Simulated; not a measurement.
Species: the holmium ion Ho+. Configuration: [Kr] 4d10 4f12 5s2 5p5 6s1 (not the ground configuration). All-electron calculation, Dirac Kohn-Sham, PBEsol, spin-unpolarised, spherical densities, finite nucleus; open shells fill j = l - 1/2 first; Fermi nuclear charge, rms radius 5.2022 fm. Program: a radial shooting solver on a logarithmic mesh with Libxc functionals.

X-ray form factor f0, the Fourier transform of the density (f0(0) = 66):

sin(theta)/lambda (1/angstrom),f0 (electrons)
0.05,65.054
0.1,62.645
0.15,59.516
0.2,56.118
0.25,52.662
0.3,49.291
0.4,43.160
0.5,38.005
0.6,33.688
0.8,26.919
1,22.143
1.25,18.315
1.5,15.896
2,12.369

Time and hardware: the calculation behind this took 0.25 s of wall time on one thread (processor not recorded).
